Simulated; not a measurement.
Reactions of C$_{3}$H$_{8}$S, SMILES `CCSC`.

Isolated molecules relaxed with PBE0-D4/def2-TZVP; ΔE leaves out vibrations. CBS: MP2 limit from def2 TZ/QZ plus the TZ coupled-cluster correction, frozen cores. This one scheme is used for every species. Functionals use def2-TZVPP. Scalar relativity is left out up to krypton. One conformer a species, not always the lowest.

```csv
reaction,PBE-D4 (kJ/mol),CCSD(T)/CBS(def2) (kJ/mol)
`CCSC` + `CCB(C)O` → `CCB(O)CC` + `CSC`,20,19
`CCSC` + propane → `CCCCSC` + CH₄,-9,-10
`CCSC` + `[ZnH2]` → `C[CH2][ZnH]` + CH₃SH,-9,-11
`CCSC` + `PS` → `CSP` + `CCS`,3,4
`CCSC` + `N[Si]O` → `CO[Si]N` + `CCS`,44,45
`CCSC` + `CC(C)S` → `CCSC(C)C` + CH₃SH,6,5
`CCSC` + `N[SiH2]C=O` → `CN[SiH2]C=O` + `CSC`,39,43
```

Largest T1 diagnostic: 0.016, for `[ZnH2]`.

Wall-clock times of runs on species here: PBE0-D4/def2-TZVP vibrational analysis (15 runs), 1.7 s to 3.1 min each. They ran on 2 to 4 threads of various AMD EPYC, Arm Neoverse and Intel Xeon processors (where recorded). Some shared hosts; development build.
